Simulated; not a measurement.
Reaction (formal exchange of groups at the Al–C bond): `C[CH2][Al]([SiH3])[Cl]` + `SC[CH2][SnH3]` → `[SiH3][Al]([Cl])[SnH3]` + `CCCCS`

Calculated with an electronic-structure code (gas phase, PBE0-D4/def2-TZVP geometries, no zero-point term in ΔE). CBS: MP2 limit from def2 TZ/QZ plus the TZ coupled-cluster correction, frozen cores. Functionals use def2-TZVPP. def2 core potentials past Kr. For Sn outer-core shells are correlated without core-valence functions, which leaves a few kJ/mol of doubt a bond. Each species was taken in one conformer, which may not be the lowest.

```json
{"level": "ωB97M-V", "ΔE (kcal/mol)": "-9.5"}
{"level": "B2PLYP", "ΔE (kcal/mol)": "-10.2"}
{"level": "HF/def2-QZVPP", "ΔE (kcal/mol)": "-12.5"}
{"level": "HF/CBS(def2)", "ΔE (kcal/mol)": "-12.5"}
```

Problem. What does CCSD(T)/CBS give? (Best estimate.)

Solution. The program gave: -10.1 kcal/mol. The listed levels differ from it by 0.6, -0.1, -2.4, -2.4 kcal/mol.

Largest T1 diagnostic among the species: 0.013.

The D4 term adds +0.8 kcal/mol with B3LYP and +0.4 kcal/mol with PBE0; it sums over pairs of atoms, weighted by their polarisabilities, and B3LYP, whose exchange is more repulsive, gets the larger term. In def2-TZVPP, CCSD(T) changes the Hartree–Fock value by +2.9 kcal/mol (the triples alone add +0.5 kcal/mol) and MP2 changes it by +4.1 kcal/mol.

B3LYP here is the variant with VWN-RPA as its local correlation; programs differ in this.

CCSD(T)/CBS has its own doubt, a few kJ/mol and more with outer-core shells, so smaller differences from it don't rank the levels.

Wall-clock times of runs on species here (10 to 15 atoms): PBE0-D4/def2-TZVPP single point (4 runs), 3.6 to 4.6 s each; wB97M-V/def2-TZVPP single point (4 runs), 13 to 18 s each; MP2/def2-QZVPP single point (4 runs), 19 to 45 s each; CCSD(T)/def2-TZVPP single point (4 runs), 2.9 to 18 min each. They ran on 4 threads of Arm Neoverse V1 or Arm Neoverse V2 (where recorded). Some hosts were shared, and the program was a development build.
